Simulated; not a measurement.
Ni(bpy)I2 (C₁₀H₈I₂N₂Ni), relaxed as a triplet with UKS PBE-D4/def2-SVP, starting from the PBE-D4/def2-SVP geometry of the neutral singlet. Force threshold 0.03 eV/Å.

In the def2 sets I takes a core potential; there is no spin–orbit coupling.

Start:

Cartesian coordinates in Å:
```
Ni 0.043 -0.185 -2.213
N 1.087 0.629 -0.829
C 2.159 1.440 -0.991
C 2.777 2.094 0.076
C 2.282 1.912 1.377
C 1.169 1.086 1.553
C 0.583 0.465 0.437
C -0.601 -0.388 0.485
C -1.231 -0.818 1.665
C -2.339 -1.666 1.585
C -2.786 -2.061 0.314
C -2.125 -1.590 -0.822
N -1.056 -0.760 -0.755
H 2.529 1.524 -2.026
H 3.646 2.738 -0.123
H 2.750 2.411 2.238
H 0.741 0.928 2.552
H -0.841 -0.497 2.640
H -2.842 -2.017 2.498
H -3.649 -2.731 0.190
H -2.455 -1.845 -1.842
I -1.663 -0.563 -4.019
I 1.821 -0.107 -3.988
```

Estimate the energy that the relaxation releases and the steps that it takes.

17.9 kcal/mol, in 16 steps; 51 s on 2 threads of AMD EPYC 7R13 on a shared host and a share (18 GiB) of an NVIDIA H100 80GB HBM3. The force fell under the threshold at step 14, but the optimiser went on. No frequencies were taken in this run, so the end may be a saddle point.

Does the start keep its bonding and symmetry?

By distances, no bond broke or formed. The bond that changes most is Ni1–N2, from 1.91 to 1.95 Å (atoms count from 1). Point group C2 at the start, C2v at the end, both within 0.05 Å.

Predict the relaxed structure.


```xyz
23

Ni    0.0449   -0.1911   -2.2921
N     1.0035    0.7627   -0.8884
C     2.0300    1.6122   -1.0809
C     2.6672    2.2553   -0.0167
C     2.2189    2.0050    1.2921
C     1.1527    1.1220    1.4887
C     0.5554    0.5072    0.3735
C    -0.5710   -0.4401    0.4305
C    -1.2130   -0.8637    1.6080
C    -2.2737   -1.7705    1.5191
C    -2.6717   -2.2354    0.2535
C    -1.9918   -1.7753   -0.8770
N    -0.9708   -0.9022   -0.7882
H     2.3374    1.7675   -2.1266
H     3.5023    2.9417   -0.2149
H     2.6986    2.4947    2.1523
H     0.7854    0.9088    2.5019
H    -0.8845   -0.4846    2.5854
H    -2.7879   -2.1125    2.4292
H    -3.5007   -2.9479    0.1394
H    -2.2589   -2.1026   -1.8936
I    -1.4304    1.4571   -3.4712
I     1.5582   -2.0082   -3.1243
```
Bond lengths: 9 × C–C 1.40 to 1.47 Å; 4 × C–N 1.35 to 1.36 Å; 2 × N–Ni 1.95 Å; 2 × I–Ni 2.51 Å; 8 × C–H 1.10 Å.
